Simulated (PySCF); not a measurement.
C₉H₇Cl.
Numbering: `[CH:1]#[C:2][CH2:3][c:4]1[cH:5][cH:6][c:7]([Cl:8])[cH:9][cH:10]1`

Geometry (GFN2-xTB, Å), atoms numbered from 1 in this order:
```xyz
17
C9H7Cl angstrom
C     -2.845    1.843    0.619
C     -2.407    0.798    0.237
C     -1.840   -0.459   -0.220
C     -0.336   -0.389   -0.156
C      0.395    0.084   -1.238
C      1.774    0.178   -1.176
C      2.427   -0.204   -0.016
Cl     4.152   -0.096    0.069
C      1.716   -0.672    1.077
C      0.338   -0.758    1.001
H     -3.244    2.754    0.952
H     -2.211   -1.266    0.418
H     -2.169   -0.643   -1.246
H     -0.116    0.383   -2.142
H      2.338    0.544   -2.019
H      2.236   -0.965    1.976
H     -0.218   -1.118    1.854
```

Definitions: NICS(0) = −σiso at the ring centroid; NICS(1) = −σiso and NICS(1)zz = −σzz at ±1 Å along the ring normal z. Level: GIAO PBE0/pcSseg-1 (PySCF, non-relativistic, gas phase) on the GFN2-xTB geometry, one conformer.

Ring bond lengths (Å), with Mayer bond orders in brackets: C4–C5 1.389 (1.40), C5–C6 1.383 (1.44), C6–C7 1.385 (1.36), C7–C9 1.385 (1.36), C9–C10 1.383 (1.44), C10–C4 1.389 (1.40).

Task: What do the NICS probes read (ppm)?

Result: 
```tsv
ring	type	NICS(0)	NICS(1), two faces	NICS(1)zz, two faces	rms pucker (Å)	centre to ring atoms, mean (Å)
C4–C5–C6–C7–C9–C10	6-membered carbocycle; formal bonds all aromatic	-9.1	-11.1 / -10.8	-27.1 / -26.3	0.00	1.39
```

Task: What do they say, and how far can they be read as aromaticity?

Result: 
- C4–C5–C6–C7–C9–C10: mean NICS(1)zz -26.7 ppm, shielded. The ring is flat and has no four-coordinate atom; by the NICS criterion it is aromatic.

Task: How equal are the bonds by HOMA? HOMA = 1 − mean of α(R − Ropt)² over the ring bonds, with Krygowski's 1993 parameters (CC: Ropt 1.388 Å, α 257.7 Å⁻²).

Result: 
- C4–C5–C6–C7–C9–C10: HOMA 1.00 = 1 − EN − GEO, with mean bond length 1.386 Å, EN = α(Ropt − mean)² = 0.002 and GEO = α × variance = 0.001. The geometric and the magnetic index point the same way.

Task: What field does 11.7 T along the ring normal induce along that normal at the second NICS(1) probe listed for ring C4–C5–C6–C7–C9–C10, 1 Å off the ring?

Result: NICSzz × B0 = -26.3 ppm × 11.7 T = -308 μT, against the applied field.

Task: What are the shieldings of the ring atoms and their hydrogens in the same run (means over atoms taken as equivalent)?

Result: 
| atoms | environment | σ isotropic (ppm) | principal values of the symmetric part, first atom (ppm) |
| --- | --- | --- | --- |
| C4 | substituted aromatic carbon | 44.9 | -55.0, 16.2, 173.6 |
| C5 (×2) | aromatic CH carbon | 51.2 | -51.3, 42.3, 162.6 |
| C6 (×2) | aromatic CH carbon | 51.6 | -46.6, 43.7, 157.6 |
| C7 | aromatic C–Cl carbon | 42.5 | -54.6, 56.3, 125.7 |
| H14 (×2) | aromatic hydrogen | 24.21 | 20.4, 23.6, 28.7 |
| H15 (×2) | aromatic hydrogen | 24.11 | 19.8, 23.8, 28.7 |

Run time: the PBE0/pcSseg-1 NMR shielding run behind this (17 atoms in its input) took 42 s of wall time on one thread (processor not recorded).
